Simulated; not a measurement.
All-electron atom: Mc in [Rn] 5f14 6d10 7s2 7p3 (a chosen configuration; the ground configuration is not known).

Method: scalar-relativistic Kohn-Sham, r2SCAN, spin-polarised, spherical densities, finite nucleus; open shells are filled with parallel spins first (spin-orbit coupling, left out, can overturn this in heavy ions); meta-GGA in the generalised Kohn-Sham scheme; Fermi nuclear charge, rms radius 6.1 fm (estimated from 0.836 A^(1/3) + 0.57 fm); hard spherical wall at 15 bohr; computed with a radial shooting solver on a logarithmic mesh with Libxc functionals.

Energy parts (hartree):
total: -50433.2695
kinetic: 68448.9726
electron-nucleus: -135919.9509
Hartree: 17755.3813
exchange-correlation: -717.6725

Orbitals (lengths in bohr, moments of r in powers of bohr; <r^-3> diverges for s and p1/2):
orbital  occ.  eigenvalue (hartree)      <r^4>   <1/r>    <r^-3>       <r>
1s up       1             -7609.175  5.219e-08   201.3         -  0.009298
1s down     1             -7609.174  5.219e-08   201.3         -  0.009298
2s up       1             -1572.313  6.219e-06   47.51         -   0.03909
2s down     1             -1572.313  6.219e-06   47.51         -   0.03909
2p up       3             -1156.862  8.056e-06   32.57    132500   0.04012
2p down     3             -1156.862  8.056e-06   32.57    132500   0.04012
3s up       1             -425.1769  0.0002231   16.78         -    0.1025
3s down     1             -425.1765  0.0002231   16.78         -    0.1025
3p up       3             -314.5845  0.0003486   12.77     35360    0.1131
3p down     3             -314.5841  0.0003486   12.77     35360    0.1131
3d up       5             -251.1068  0.0002852   11.41      2962    0.1048
3d down     5             -251.1064  0.0002852   11.41      2962    0.1048
4s up       1             -123.6696   0.004143   7.300         -    0.2185
4s down     1             -123.6688   0.004143   7.300         -    0.2185
4p up       3             -87.88608   0.006991   5.832     10410    0.2475
4p down     3             -87.88540   0.006991   5.832     10410    0.2475
4d up       5             -63.67033   0.008557   5.194     826.1    0.2561
4d down     5             -63.66960   0.008557   5.194     826.1    0.2561
4f up       7             -41.73786   0.007661   4.817     193.3    0.2425
4f down     7             -41.73715   0.007660   4.817     193.3    0.2425
5s up       1             -33.14230    0.05938   3.450         -    0.4306
5s down     1             -33.14018    0.05938   3.449         -    0.4306
5p up       3             -21.23985     0.1108   2.789      2999    0.5009
5p down     3             -21.23831     0.1108   2.789      2999    0.5009
5d up       5             -12.30547     0.1861   2.392     213.8    0.5624
5d down     5             -12.30369     0.1860   2.392     213.8    0.5623
5f up       7              -4.16576     0.4027   1.973     38.18    0.6557
5f down     7              -4.16318     0.4027   1.973     38.19    0.6556
6s up       1              -6.55997     0.9658   1.602         -    0.8646
6s down     1              -6.55479     0.9681   1.601         -    0.8649
6p up       3              -3.21590      2.446   1.225     644.1     1.080
6p down     3              -3.21467      2.437   1.225     642.6     1.080
6d up       5              -0.81733      10.50  0.8770     29.43     1.481
6d down     5              -0.80687      9.339  0.8881     30.16     1.456
6f up       0               0.09632      12000  0.1073  0.002827     9.881
7s up       1              -0.71568      37.22  0.6162         -     2.095
7s down     1              -0.66065      30.83  0.6431         -     2.015
7p up       3              -0.18878      222.6  0.3908     54.53     3.201
7d up       0               0.04721       6754  0.1488    0.4011     7.967

The highest occupied level is 7p up at -5.137 eV. The density falls to 0.001 e/bohr^3 at r = 4.87 bohr. The pressure on the wall is 0.0000120 GPa. The spin density at the nucleus is -359.1 e/bohr^3 (1s -7.5, 2s 4.7, 3s 3.4, 4s 1.5, 5s 3.4, 6s 9.3, 7s -373.9).

Time and hardware: the run behind this took 0.35 s of wall time on one thread (processor not recorded).
